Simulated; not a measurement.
Results of a calculation; reference values are marked as such.
Ionisation ladder of bohrium, from Bh I to Bh XVI. Each ion is in the ground configuration listed by NIST, and IE = E(next ion) - E(this ion). Level of theory: Dirac Kohn-Sham, exchange-only PBE, spin-unpolarised, spherical densities, finite nucleus; open shells fill j = l - 1/2 first; Fermi nuclear charge, rms radius 5.97 fm (estimated from 0.836 A^(1/3) + 0.57 fm) (a radial shooting solver on a logarithmic mesh with Libxc functionals).

species      configuration  E (hartree)  IE, Delta-SCF (eV)  IE, NIST (eV)       kind  error (eV)
Bh I     [Rn] 5f14 6d5 7s2  -41785.8486               6.556            7.7  semi-emp.      -1.144
Bh II    [Rn] 5f14 6d4 7s2  -41785.6077              17.630           17.5  semi-emp.      +0.130
Bh III   [Rn] 5f14 6d4 7s1  -41784.9597              25.762           26.7  semi-emp.      -0.938
Bh IV        [Rn] 5f14 6d4  -41784.0130              36.138           37.3  semi-emp.      -1.162
Bh V         [Rn] 5f14 6d3  -41782.6850              48.106           49.0  semi-emp.      -0.894
Bh VI        [Rn] 5f14 6d2  -41780.9171              60.799           62.1  semi-emp.      -1.301
Bh VII       [Rn] 5f14 6d1  -41778.6828              74.118           74.9  semi-emp.      -0.782
Bh VIII          [Rn] 5f14  -41775.9590              129.68            134     theory        -4.3
Bh IX            [Rn] 5f13  -41771.1933              153.01            148     theory        +5.0
Bh X             [Rn] 5f12  -41765.5703              177.20            178     theory        -0.8
Bh XI            [Rn] 5f11  -41759.0584              202.20            198     theory        +4.2
Bh XII           [Rn] 5f10  -41751.6276              227.98            228     theory        0.0
Bh XIII           [Rn] 5f9  -41743.2497              254.48            255     theory        -0.5
Bh XIV            [Rn] 5f8  -41733.8976              281.70            281     theory        +0.7
Bh XV             [Rn] 5f7  -41723.5454              309.59            318     theory        -8.4
Bh XVI            [Rn] 5f6  -41712.1684              343.74            337     theory        +6.7

Reference values: NIST Atomic Spectra Database (exp. = measured, semi-emp. = semi-empirical, theory = theoretical value adopted there). The ionisation energy per charge of the ion left behind rises most, in proportion, at Bh VIII ([Rn] 5f14), from 10.588 to 16.210 eV. Against the entries that are not theoretical the mean signed error is -3.7 % and the largest -14.9 %. Spin polarisation and multiplet splitting are left out, so open shells lie too high by an amount that depends on their filling.

Beside tabulated values, note that spin-unpolarised runs miss the spin-polarisation part of the exchange energy of open shells.

Timing: 17 timed runs behind this needed 0.16 to 0.21 s of wall time each (median 0.17 s), on one thread (processor not recorded).
